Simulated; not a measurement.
`O=CBCl`. Total charge 0; spin multiplicity 1.

```xyz
6

O    -0.527   -1.683    0.120
C     0.283   -0.796   -0.026
B    -0.215    0.689    0.199
Cl   -0.221    1.754   -1.168
H     1.317   -1.033   -0.368
H    -0.637    1.070    1.243
```

Task: What are the harmonic wavenumbers in cm⁻¹ at PBE0-D4/def2-TZVP (finite differences of forces, unscaled)? (Estimate.)

Result: the program gave: 55, 242, 272, 691, 840, 930, 992, 1127, 1406, 1776, 2685, 2867.

Task: Is this a minimum?

Result: Yes, all 12 modes are real.

Task: Give the ideal-gas thermochemistry at 298.15 K and 1 bar (rigid rotor, harmonic oscillator; point group C1, symmetry number 1).

Result: Zero-point energy 83.0 kJ/mol; H(298) − E = 98.4 kJ/mol; entropy 303.7 J/(mol·K), of which translation 162.9, rotation 104.0, vibration 36.8; G(298) − E = 7.9 kJ/mol. Modes under 100 cm⁻¹ are hindered rotations or soft bends, so the harmonic entropy is rough.

Wall-clock times of runs on this molecule (6 atoms): PBE0-D4/def2-TZVP relaxation, 24 s; PBE0-D4/def2-TZVP vibrational analysis, 43 s. They ran on 2 threads of Intel Xeon Platinum 8375C. The hosts were shared with other jobs. The program was a development build.
